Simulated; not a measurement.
The gradient vanishes at this geometry of GaH4, reached from a start meant as GaH4.

```xyz
5

Ga    -0.2599    -0.2599     0.0000
H      1.1704     0.8163    -0.3369
H      0.8163     1.1704     0.3369
H     -1.3581     0.3234    -0.8836
H      0.3234    -1.3581     0.8836
```
Charge 0, spin multiplicity 2.

Q: Is this stationary point a minimum or a saddle point for r2SCAN0/def2-TZVP, unrestricted as run? Give the evidence from the Hessian.

A: First-order saddle, 536i cm⁻¹. Vibrational wavenumbers (cm⁻¹): 536i, 532, 593, 783, 958, 1340, 2113, 2150, 2896. The lowest imaginary mode moves mainly H4, H5. Stepping along it and relaxing lowers the energy by 0.387 eV: the shown geometry already has an H2–H3 bond, which was not intended, and on relaxing its Ga1–H2 and Ga1–H3 bonds break; an H2 unit (H2–H3 0.75 Å) is left loosely held side-on to bent GaH2, and the point group is then Cs (minimum). At the final point <S²> = 0.75.
